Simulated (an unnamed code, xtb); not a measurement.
One start relaxed at several levels (xtb for GFN2-xTB, else the unnamed code in def2-TZVP; the unnamed code runs restricted): CH6F2Si2 (intended: SMILES F[SiH2][C@H](F)[SiH3]), every atom displaced at random, sigma 0.10 A.

```xyz
11

F     -0.4491     0.4296    -2.2743
Si    -0.8091     1.0443    -0.8167
C      0.4771     0.3996     0.5495
F      1.6475     0.8806     0.1177
Si     0.7259    -1.3514     0.6631
H     -2.2062     0.3851    -0.5204
H     -0.7523     2.5080    -0.9961
H      0.2790     0.9975     1.5464
H      1.3612    -1.6412     1.6731
H     -0.9705    -1.6598     0.8668
H      0.6962    -1.9923    -0.8091
```
Charge 0, spin multiplicity 1.

Bonds are judged by distance (1.2 times the sum of covalent radii, 1.32 for bridging hydrogen, 1.5 where pieces are held stiffly; atoms across a flat four-ring of two O, N, S or halogen bridges, and doubly bridged s-block atoms, are not joined).

```tsv
level	first stationary point	lowering from it (kcal/mol)	final structure	point group	C–F bonds (Å)	C–Si bonds (Å)	F–Si bonds (Å)	lowest mode (cm⁻¹)	rough cost (core-s, shared machine)
GFN2-xTB	minimum	0.0	same bonds	C1	1.404	1.910 to 1.923	1.610	43	-
PBE	minimum	0.0	same bonds	C1	1.427	1.891 to 1.912	1.619	55	300
PBE0	minimum	0.0	same bonds	C1	___	___	___	56	600
```

Question: Estimate the withheld PBE0 entries.

Answer: 
- PBE0, C–F bonds (Å): 1.406
- PBE0, C–Si bonds (Å): 1.880 to 1.900
- PBE0, F–Si bonds (Å): 1.600

GFN2-xTB: Another start of this set ends 0.56 kcal/mol lower at this level (same bonds; that end against this one: another conformation, F–C–Si–F torsions 179° against 85°; C1).
